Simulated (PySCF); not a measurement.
Isomers of C6H11OPS, one conformer each; single-point electronic energies without zero-point terms and without any empirical dispersion term.

Level: PBE0/pcSseg-1 in PySCF, non-relativistic, each on one gas-phase PBE0-D3(BJ)/def2-SVP geometry that isn't relaxed in the solvent. The solvent is an IEF-PCM continuum (Bondi radii, 1.10 Å for H, scaled by 1.2). The model holds no explicit solvent molecules, cavitation or dispersion.

```
                isomer  relative energy, gas (kJ/mol)  dipole (D)
`S=[P@]1(C)CC=C(C1)OC`                            0.0        5.78
      `CC(=O)P1CCSCC1`                           31.5        2.37
```

Task: How do the relative energies look in benzene (ε = 2.271)?

Result: 
```tsv
isomer	relative energy, solvent (kJ/mol)	E(solvent) − E(gas) (kJ/mol)	dipole in solvent (D)
`S=[P@]1(C)CC=C(C1)OC`	0.0	-18.8	6.71
`CC(=O)P1CCSCC1`	35.7	-14.7	2.76
```

The order is unchanged. Conformers: `[CH3:1][O:2][C:3]1=[CH:4][CH2:5][P@@:6]([CH3:7])(=[S:8])[CH2:9]1` with C1–O2–C3–C4 -1°, C3–C4–C5–P6 17°, C4–C5–P6–C7 82°, C5–P6–C9–C3 22°, O2–C3–C9–P6 163°; `[CH3:1][C:2](=[O:3])[P:4]1[CH2:5][CH2:6][S:7][CH2:8][CH2:9]1` with C1–C2–P4–C5 -53°, C2–P4–C5–C6 -161°, P4–C5–C6–S7 69°, C5–C6–S7–C8 -62°, C6–S7–C8–C9 61°. `S=[P@]1(C)CC=C(C1)OC` gains most from the continuum, and it has the largest gas-phase dipole. The gains span 4.1 kJ/mol, the gas-phase energies 31.5 kJ/mol.

Timing: 4 timed runs behind this (PBE0/pcSseg-1 NMR shielding; inputs of 20 atoms) took 50 to 80 s of wall time each, on one thread of Arm Neoverse V2 (where recorded). Some hosts were shared with other jobs.
